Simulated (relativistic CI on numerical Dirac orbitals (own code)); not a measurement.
# Radial parameters of Lr XXXI

These numbers are calculated, not measured: Dirac-Coulomb-Breit CI, separate exchange-only KLI orbitals for each configuration, model QED (radiative potential, 1s self-energy scaled to tabulated hydrogen-like ionisation energies), unscaled Slater integrals (own radial code, finite nucleus).

Slater integrals F^k, G^k are unscaled and averaged over j, outside the closed core [Kr] 4d10 4f14; ζ comes from projecting the Hamiltonian with its Breit term on Σ l·s of the shell.

- 5s2 5p6 5d5: F^2(5d,5d) = 168430, F^4(5d,5d) = 116670, ζ(5d) = 73371 cm⁻¹; <r>(5d) = 0.6176, <r^2>(5d) = 0.4288 (bohr units).
- 5s2 5p6 5d4 5f: F^2(5d,5d) = 168450, F^4(5d,5d) = 116680, ζ(5d) = 73573, F^2(5d,5f) = 159430, F^4(5d,5f) = 109200, G^1(5d,5f) = 197190, G^3(5d,5f) = 127060, G^5(5d,5f) = 93110, ζ(5f) = 12466 cm⁻¹; <r>(5d) = 0.6174, <r^2>(5d) = 0.4285, <r>(5f) = 0.6635, <r^2>(5f) = 0.4989 (bohr units).
- 5s2 5p5 5d6: ζ(5p) = 732520, F^2(5d,5d) = 168510, F^4(5d,5d) = 116720, F^2(5p,5d) = 173850, G^1(5p,5d) = 214480, G^3(5p,5d) = 137260, ζ(5d) = 73656 cm⁻¹; <r>(5p) = 0.5647, <r^2>(5p) = 0.3575, <r>(5d) = 0.6172, <r^2>(5d) = 0.4283 (bohr units).

Task: Give the Racah parameters of the d shell in 5s2 5p6 5d5.

Result: B = F²/49 − 5F⁴/441 = 2115 cm⁻¹ and C = 35F⁴/441 = 9260 cm⁻¹.

Averages of the first 10 configurations, taken without configuration mixing, which lowers the lowest level and can move excited configurations by several eV; other configurations of the list can lie among them:

```
     Configuration  Parity  States  Average energy above the lowest level (eV)
       5s2 5p6 5d5    even     252                                        47.4
    5s2 5p6 5d4 5f     odd    2940                                       230.2
       5s2 5p5 5d6     odd    1260                                       249.3
    5s2 5p6 5d4 6p     odd    1260                                       330.7
 5s2 5p6 5d3 5f 6s     odd    3360                                       435.6
 5s2 5p6 5d3 6s 6p     odd    1440                                       536.4
   5s2 5p6 5d3 6s2    even     120                                       459.4
5s2 5p6 5d2 5f 6s2     odd     630                                       644.9
5s2 5p6 5d2 6s2 6p     odd     270                                       746.0
           5p6 5d7    even     120                                       830.5
```

Run time: the run behind this took 1.7 s on one thread of Intel Xeon Platinum 8375C (Ice Lake). The host was shared with other jobs.
